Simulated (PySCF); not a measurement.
**Exact mass, isotope pattern and composition**

Species: CH7AlO4Si2.

Calculated from tabulated atomic weights, isotope masses and abundances; no fragmentation.

(1) What are the average molar mass and the monoisotopic mass?

(2) Work out the cluster of the molecular ion M+•, one line a nominal mass.

(3) Which m/z would the protonated, sodiated and deprotonated molecule have?

(4) Protons, neutrons, electrons, and exact less nominal mass of the monoisotopic species?

(5) What resolving power m/Δm just matches the spacing of the species with one 29Si and with one 13C?

(6) What share of all molecules is the monoisotopic species?

Results:

(1) For CH7AlO4Si2, with standard atomic weights, 1 × 26.982 + 4 × 15.999 + 1 × 12.011 + 2 × 28.085 + 7 × 1.008 = 166.215 g/mol. From the most abundant isotopes (27Al, 16O, 12C, 28Si, 1H), 1 × 26.981539 + 4 × 15.994915 + 1 × 12.000000 + 2 × 27.976927 + 7 × 1.007825 = 165.9698 u.

(2) 
| nominal mass | m/z (centroid) | relative intensity |
| --- | --- | --- |
| 166 | 165.9693 | 100.0 |
| 167 | 166.9693 | 11.5 |
| 168 | 167.9671 | 7.9 |
| 169 | 168.9678 | 0.5 |
| 170 | 169.9658 | 0.2 |

Cut off at 0.1 %. One electron mass, 0.00055 u, is taken off. Abundances used (%; other tables differ somewhat): 16O 99.757, 17O 0.038, 18O 0.205; 12C 98.93, 13C 1.07; 28Si 92.2297, 29Si 4.6832, 30Si 3.0872; 1H 99.9885, 2H 0.0115.

(3) [M+H]+ 166.9771, [M+Na]+ 188.9590, [M−H]− 164.9625, for the monoisotopic species (arithmetic only; whether such ions form is another matter).

(4) 86 protons, 80 neutrons and 86 electrons; 165.9698 − 166 = -0.0302 u.

(5) They lie 0.00379 u apart at mass 166.97, so m/Δm is about 44000.

(6) 1 × 0.99757^4 × 0.9893 × 0.922297^2 × 0.999885^7 = 83.27 %.

Run time: the PBE0-D3(BJ)/def2-SVP geometry optimisation behind this (15 atoms in its input) took 3.7 min on one thread of Intel Xeon at 2.7 GHz, with a peak memory of 0.64 GiB. The host was shared, so the time is rough.
